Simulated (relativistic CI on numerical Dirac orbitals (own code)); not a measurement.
Energy levels of Bh100+

Method of calculation: Dirac-Coulomb-Breit CI, separate exchange-only KLI orbitals for each configuration, model QED (radiative potential, 1s self-energy scaled to tabulated hydrogen-like ionisation energies), unscaled Slater integrals (own radial code, finite nucleus).

Configuration list (outside the closed core 1s2): 2s²2p³, 2s2p⁴, 2p⁵, 2s²2p²3s, 2s²2p²3p, 2s²2p²3d, 2p⁴3s, 2p⁴3p, 2s2p³3s, 2p⁴3d, 2s2p³3p, 2s²2p²4s, 2s²2p²4p, 2s2p³3d, 2s²2p²4d, 2s²2p3s². Levels of other configurations are missing.

The lowest level is 2s²2p³ ²P°3/2, with 50 % of that term; Hund's rules for 2s²2p³ give ⁴S° with J = 3/2, of which the calculation keeps J, while another term leads.

| No. | Configuration | Term | J | E (eV) | % | Next component (%) |
| --- | --- | --- | --- | --- | --- | --- |
| 1 | 2s²2p³ | ²P° | 3/2 | 0.0 | 50 | 28 ²D° |
| 2 | 2s²2p³ | ⁴S° | 3/2 | 8633.2 | 56 | 44 ²D° |
| 3 | 2s²2p³ | ²D° | 5/2 | 8647.7 | 100 |  |
| 4 | 2s²2p³ | ²P° | 1/2 | 8753.0 | 100 |  |
| 5 | 2s2p⁴(3P) | ⁴P | 5/2 | 9262.6 | 68 | 32 ²D |
| 6 | 2s2p⁴(1S) | ²S | 1/2 | 9451.2 | 66 | 23 ⁴P |
| 7 | 2s2p⁴(3P) | ²P | 3/2 | 9454.1 | 55 | 34 ²D |
| 8 | 2s²2p³ | ²P° | 3/2 | 17440.8 | 50 | 28 ²D° |
| 9 | 2p²(3P)3s | ⁴P | 1/2 | 17650.5 | 45 | 33 ²S |
| 10 | 2p²(1S)3p | ²P° | 1/2 | 17840.3 | 48 | 37 ⁴D° |
| 11 | 2s2p⁴(3P) | ⁴P | 3/2 | 17968.4 | 87 | 8 ²D |
| 12 | 2s2p⁴(1D) | ²D | 5/2 | 18007.0 | 68 | 32 ⁴P |
| 13 | 2s2p⁴(1D) | ²D | 3/2 | 18145.9 | 58 | 41 ²P |
| 14 | 2s2p⁴(3P) | ²P | 1/2 | 18147.6 | 66 | 34 ⁴P |
| 15 | 2p⁵ | ²P° | 3/2 | 18843.4 | 99 |  |
| 16 | 2p²(1S)3p | ²P° | 3/2 | 20401.7 | 37 | 19 ⁴D° |
| 17 | 2p²(1S)3d | ²D | 3/2 | 20534.3 | 44 | 31 ⁴F |
| 18 | 2p²(1S)3d | ²D | 5/2 | 21075.4 | 38 | 17 ⁴D |
| 19 | 2p²(3P)3s | ⁴P | 3/2 | 26329.8 | 88 | 9 ²P |
| 20 | 2p²(1D)3s | ²D | 5/2 | 26341.9 | 66 | 34 ⁴P |
| 21 | 2p²(3P)3s | ²P | 1/2 | 26346.3 | 67 | 33 ⁴P |
| 22 | 2p²(1D)3s | ²D | 3/2 | 26356.6 | 64 | 35 ²P |
| 23 | 2p²(3P)4s | ⁴P | 1/2 | 26502.9 | 45 | 33 ²S |
| 24 | 2p²(3P)3p | ⁴P° | 1/2 | 26511.2 | 50 | 28 ⁴D° |
| 25 | 2p²(3P)3p | ⁴D° | 3/2 | 26514.3 | 52 | 24 ²D° |
| 26 | 2p²(1D)3p | ²F° | 5/2 | 26520.4 | 51 | 30 ²D° |
| 27 | 2p²(1S)4p | ²P° | 1/2 | 26579.1 | 48 | 37 ⁴D° |
| 28 | 2p²(1D)3p | ²P° | 3/2 | 26627.0 | 43 | 24 ²D° |
| 29 | 2s2p⁴(3P) | ⁴P | 1/2 | 26870.2 | 43 | 34 ²S |
| 30 | 2s2p³(2P°)<3P°>3s | ⁴P° | 5/2 | 26896.6 | 50 | 23 ⁶S° |

Energies count from the lowest computed level; ° marks odd parity. Percentages are summed over parent terms; the parents shown are those of the largest component, closed shells are left out there, and <> holds an intermediate term.

The mean weight of the leading LS term, summed over parents, in these 30 levels is 60 %, and that of the leading jj configuration (from the same eigenvectors) 100 %, so jj coupling describes them better and the LS labels are nominal.

At this charge energies of transitions that change n are usually good to better than 1 %, and those within a shell (Δn = 0) to a few per cent.

LS names give the leading component of a level, which can be under half, so a name can repeat, a term be missing and a line seem to break the LS rules.

The run behind this took 0.7 s of wall time on one thread (processor not recorded).
